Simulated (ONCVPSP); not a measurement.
How hard is this boron ONCV potential?

- Element: B (Z = 5)
- Generator: ONCVPSP 4.0.1
- Type: optimised norm-conserving Vanderbilt (ONCV)
- Functional: LDA (Perdew-Zunger)
- Relativity: fully relativistic
- Frozen core: [He]
- Valence charge: 3
- Reference configuration: 2s2 2p1
- Partial waves: 2s: rc 1.35 bohr, ncon 4, nbas 7, qcut 5 1/bohr, 1 projector; 2p: rc 2.00 bohr, ncon 4, nbas 7, qcut 4.2 1/bohr, 2 projectors, debl 2.5 Ha
- Local potential: polynomial inside 1.05 bohr (lpopt 5, dvloc0 0 Ha)
- Core correction: none

Open shells are filled in proportion to 2j + 1.

Problem. For each optimised wave give the share of its norm inside rc, the residual kinetic energy above qcut (Ha) and the cutoffs (Ha) for errors of 10, 1, 0.1 and 0.01 mHa per electron.

Solution.

```json
{"wave": "2s", "norm inside rc": "0.255", "residual KE": "6.6e-04", "10 mHa": "6.7", "1 mHa": "11.6", "0.1 mHa": "37.8", "0.01 mHa": "62.0"}
{"wave": "2p j=3/2", "norm inside rc": "0.487", "residual KE": "1.8e-03", "10 mHa": "6.5", "1 mHa": "10.0", "0.1 mHa": "32.6", "0.01 mHa": "39.0"}
{"wave": "p projector 2 j=3/2", "norm inside rc": "0.239", "residual KE": "4.1e-02", "10 mHa": "12.0", "1 mHa": "40.4", "0.1 mHa": "49.7", "0.01 mHa": "56.6"}
{"wave": "2p j=1/2", "norm inside rc": "0.487", "residual KE": "1.8e-03", "10 mHa": "6.5", "1 mHa": "10.0", "0.1 mHa": "32.6", "0.01 mHa": "39.0"}
{"wave": "p projector 2 j=1/2", "norm inside rc": "0.239", "residual KE": "4.1e-02", "10 mHa": "12.0", "1 mHa": "40.4", "0.1 mHa": "49.7", "0.01 mHa": "56.6"}
```

The occupied waves need 12 Ha and 38 Ha for 1 and 0.1 mHa. The cutoffs count occupied waves only; projector 2 of the p channel, the hardest unoccupied one, needs 40 Ha at the loose tolerance.

The ONCVPSP run behind this needed 2.2 s of wall time on one thread (processor not recorded).
